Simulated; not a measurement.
Values are calculated unless marked as measured or tabulated.
Species: Sg+. Configuration: [Rn] 5f14 6d3 7s2.

Level of theory: Dirac Kohn-Sham, PBE, spin-unpolarised, spherical densities, finite nucleus; open shells are shared between the two j in proportion to 2j + 1; Fermi nuclear charge, rms radius 5.97 fm (estimated from 0.836 A^(1/3) + 0.57 fm) (a radial shooting solver on a logarithmic mesh with Libxc functionals).

Energy parts (hartree):
part                        energy
total                  -40745.2963
kinetic                 54957.2388
electron-nucleus      -109846.9165
Hartree                 14772.9275
exchange-correlation     -628.5462

Orbitals (lengths in bohr, moments of r in powers of bohr):
orbital,occ.,eigenvalue (hartree),<1/r>,<r^4>,small-component weight
1s1/2,2,-6068.241,162.6,8.828e-08,1.79e-01
2s1/2,2,-1200.985,42.71,0.00001101,4.35e-02
2p1/2,2,-1166.778,42.99,5.923e-06,4.40e-02
2p3/2,4,-873.8603,26.91,0.00001509,3.45e-02
3s1/2,2,-316.6803,15.19,0.0003930,1.52e-02
3p1/2,2,-300.3112,15.16,0.0003217,1.53e-02
3p3/2,4,-230.3909,10.88,0.0006321,1.25e-02
3d3/2,4,-204.7307,10.79,0.0003853,1.24e-02
3d5/2,6,-191.9841,10.07,0.0004606,1.17e-02
4s1/2,2,-87.56446,6.495,0.007492,5.83e-03
4p1/2,2,-79.73095,6.403,0.007322,5.74e-03
4p3/2,4,-60.26282,4.944,0.01318,4.66e-03
4d3/2,4,-47.99828,4.774,0.01279,4.44e-03
4d5/2,6,-44.67971,4.522,0.01483,4.20e-03
4f5/2,6,-28.53349,4.298,0.01285,3.85e-03
4f7/2,8,-27.58127,4.203,0.01377,3.76e-03
5s1/2,2,-21.46035,2.978,0.1150,2.12e-03
5p1/2,2,-18.08624,2.871,0.1288,2.01e-03
5p3/2,4,-12.78186,2.304,0.2344,1.58e-03
5d3/2,4,-7.85762,2.091,0.3350,1.35e-03
5d5/2,6,-7.08687,1.987,0.3955,1.26e-03
6s1/2,2,-3.63787,1.268,2.447,5.55e-04
6p1/2,2,-2.54336,1.148,3.599,4.65e-04
6p3/2,4,-1.61767,0.9033,8.099,3.12e-04
5f5/2,6,-1.48732,1.542,1.371,8.01e-04
5f7/2,8,-1.35128,1.498,1.559,7.64e-04
7s1/2,2,-0.52132,0.4531,115.0,7.99e-05
6d3/2,1.2,-0.47143,0.6193,44.48,1.45e-04
6d5/2,1.8,-0.41279,0.5742,59.96,1.24e-04
7p1/2,0,-0.31944,0.3669,269.9,5.16e-05
7p3/2,0,-0.23535,0.2962,593.5,3.49e-05

The highest occupied level is 6d5/2 at -11.232 eV. The density falls to 0.001 e/bohr^3 at r = 4.46 bohr. Summed over all electrons, <r^2> = 72.52 bohr^2, which gives a Langevin (diamagnetic) susceptibility term of -57.4 x 10^-6 cm^3/mol. For comparison, the ionisation energy in NIST's Atomic Spectra Database is 17.1 eV (semi-empirical). In exact Kohn-Sham theory the highest level is minus the ionisation energy, but local and semilocal functionals leave it too shallow, through self-interaction and a potential that decays too fast; potentials with the right tail come closer. The electron density at the nucleus is 2.053e+07 e/bohr^3.

Beside tabulated values, note that spin-unpolarised runs miss the spin-polarisation part of the exchange energy of open shells.

Time and hardware: the calculation behind this took 0.21 s (wall time) on one thread (processor not recorded).
